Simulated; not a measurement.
Species: At XXXV. Configuration: [Kr] 4d10 4f5. Calculated with a radial shooting solver on a logarithmic mesh with Libxc functionals: Dirac Kohn-Sham, exchange-only PBE, spin-unpolarised, spherical densities, finite nucleus; open shells fill j = l - 1/2 first; Fermi nuclear charge, rms radius 5.5391 fm.

Normalised radial functions P(r) = r R(r) (large component), r in bohr:

| r | 4f5/2 |
|---|---|
| 0.0006734 | 0.0000 |
| 0.0008699 | 0.0000 |
| 0.001124 | 0.0000 |
| 0.001463 | 0.0000 |
| 0.00189 | 0.0000 |
| 0.002442 | 0.0000 |
| 0.003154 | 0.0000 |
| 0.004074 | 0.0000 |
| 0.005263 | 0.0000 |
| 0.006853 | 0.0001 |
| 0.008852 | 0.0002 |
| 0.01143 | 0.0005 |
| 0.01477 | 0.0013 |
| 0.01908 | 0.0031 |
| 0.02465 | 0.0073 |
| 0.03184 | 0.0172 |
| 0.04146 | 0.0398 |
| 0.05355 | 0.0863 |
| 0.06917 | 0.1774 |
| 0.08936 | 0.3412 |
| 0.1154 | 0.6052 |
| 0.1491 | 0.9722 |
| 0.1942 | 1.3974 |
| 0.2508 | 1.7157 |
| 0.324 | 1.7709 |
| 0.4185 | 1.4799 |
| 0.5406 | 0.9534 |
| 0.6983 | 0.4413 |
| 0.9093 | 0.1263 |
| 1.175 | 0.0208 |
| 1.517 | 0.0016 |
| 1.96 | 0.0000 |

4f5/2: eigenvalue -1336.4 eV, 0 radial nodes, <r> = 0.353 bohr, 90 % of the charge inside 0.532 bohr.

Timing: the run behind this needed 0.12 s (wall time) on one thread (processor not recorded).
